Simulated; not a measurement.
B V, 1 electrons, occupied as 2p1 (not the ground configuration).

Method: non-relativistic Kohn-Sham, Tao-Mo meta-GGA, spin-unpolarised, spherical densities, point nucleus; meta-GGA in the generalised Kohn-Sham scheme; without spin polarisation the odd electron is poorly described; computed with a radial shooting solver on a logarithmic mesh with Libxc functionals.

Energy parts (hartree):
part                    energy
total                 -3.04812
kinetic                3.03213
electron-nucleus      -6.15634
Hartree                0.44668
exchange-correlation  -0.37059

Orbitals (lengths in bohr, moments of r in powers of bohr; <r^-3> diverges for s and p1/2):
| orbital | occ. | eigenvalue (hartree) | <r^4> | <r^-3> | <r^2> |
|---|---|---|---|---|---|
| 2p | 1 | -2.69927 | 2.907 | 5.022 | 1.243 |

The highest occupied level is 2p at -73.451 eV. The density falls to 0.001 e/bohr^3 at r = 2.18 bohr. Summed over all electrons, <r^2> = 1.243 bohr^2, which gives a Langevin (diamagnetic) susceptibility term of -0.985 x 10^-6 cm^3/mol. Virial ratio -V/T = 2.00527.

Empty levels of this run are not shown, since the potential may be unsettled where no density lies.

Time and hardware: the calculation behind this took 0.05 s (wall time) on one thread (processor not recorded).
